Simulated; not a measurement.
Basis sets compared for SiEt2H2 (C4H12Si). The state is a singlet with charge 0. Geometry r2SCAN-D4/def2-SVP. The program on 4 threads of Arm Neoverse V2 on a shared host; times are rough, and most runs start from earlier orbitals.

| atom | x (Å) | y (Å) | z (Å) |
| --- | --- | --- | --- |
| C1 | -1.331 | -0.281 | 0.967 |
| C2 | -2.013 | 0.686 | 1.939 |
| C3 | 0.954 | -0.820 | -1.097 |
| C4 | 2.159 | -0.292 | -1.881 |
| Si5 | 0.141 | 0.452 | 0.038 |
| H6 | -0.981 | -1.182 | 1.504 |
| H7 | -2.058 | -0.648 | 0.218 |
| H8 | -2.868 | 0.216 | 2.452 |
| H9 | -1.314 | 1.034 | 2.718 |
| H10 | -2.393 | 1.581 | 1.421 |
| H11 | 0.182 | -1.202 | -1.790 |
| H12 | 1.250 | -1.687 | -0.477 |
| H13 | 2.601 | -1.069 | -2.525 |
| H14 | 1.879 | 0.553 | -2.531 |
| H15 | 2.954 | 0.067 | -1.207 |
| H16 | 1.152 | 0.961 | 1.024 |
| H17 | -0.315 | 1.630 | -0.773 |

Another isomer (singlet) lies 1.12 eV lower at PBE0-D4/def2-TZVP; other spin states weren't run for this one.

Binding counts from free atoms (C triplet, Si triplet, H doublet) in the same basis, without a counterpoise term.

```csv
level,functions,energy (Eh),HOMO (eV),LUMO (eV),binding per atom (eV),wall time
HF/STO-3G,41,-442.2503,-9.57,13.26,3.83,0.15 s
PBE-D4/def2-SVP,134,-448.5606,-6.75,0.57,3.92,1.2 s
PBE0-D4/def2-SVP,134,-448.6317,-8.06,1.41,3.90,1.5 s
```

Task: Estimate the rows for HF/def2-TZVP, PBE-D4/def2-TZVP (with forces), PBE0-D4/def2-TZVP.

Result: 
```
                         level  functions  energy (Eh)  HOMO (eV)  LUMO (eV)  binding per atom (eV)  wall time
                  HF/def2-TZVP        233    -447.4671     -11.13       3.55                   2.96      1.6 s
PBE-D4/def2-TZVP (with forces)        233    -448.8373      -6.78       0.06                   3.90      2.6 s
             PBE0-D4/def2-TZVP        233    -448.9016      -8.04       0.86                   3.87      3.7 s
```
